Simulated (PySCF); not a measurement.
C₄H₇ (SMILES [CH2]C(=C)C), doublet, at a GFN2-xTB geometry.

PySCF was given this input:
```python
from pyscf import gto, scf, dft

mol = gto.M(
    atom='''
C    -0.387141    1.284325   -0.480412
C     0.061205    0.067531   -0.019894
C     1.403337   -0.231442    0.050073
C    -0.941009   -0.974837    0.399012
H    -1.435540    1.514871   -0.533323
H     0.302468    2.043441   -0.803212
H     1.748844   -1.183062    0.410879
H     2.147584    0.481201   -0.256528
H    -1.873155   -0.513627    0.714517
H    -1.156066   -1.636763   -0.439712
H    -0.552487   -1.579519    1.214704
''',
    basis='sto-3g',
    charge=0,
    spin=1,
    verbose=5,
)

mf = dft.UKS(mol)
mf.xc = 'tpss'
mf = mf.density_fit(auxbasis='def2-universal-jkfit')
mf.kernel()
```

Question: Predict the HOMO energy from DF-TPSS/STO-3G (PySCF).

Answer: -2.64 eV

Question: What is the computed Mulliken (on the basis functions themselves) charges in atom order (DF-TPSS/STO-3G)?

Answer: C1 -0.14, C2 -0.01, C3 -0.14, C4 -0.21, H5 0.07, H6 0.07, H7 0.07, H8 0.07, H9 0.08, H10 0.08, H11 0.08

Question: What <S^2> does DF-TPSS/STO-3G give?

Answer: 0.784

These values belong to the state on which the SCF converged, which isn't shown to be the lowest.
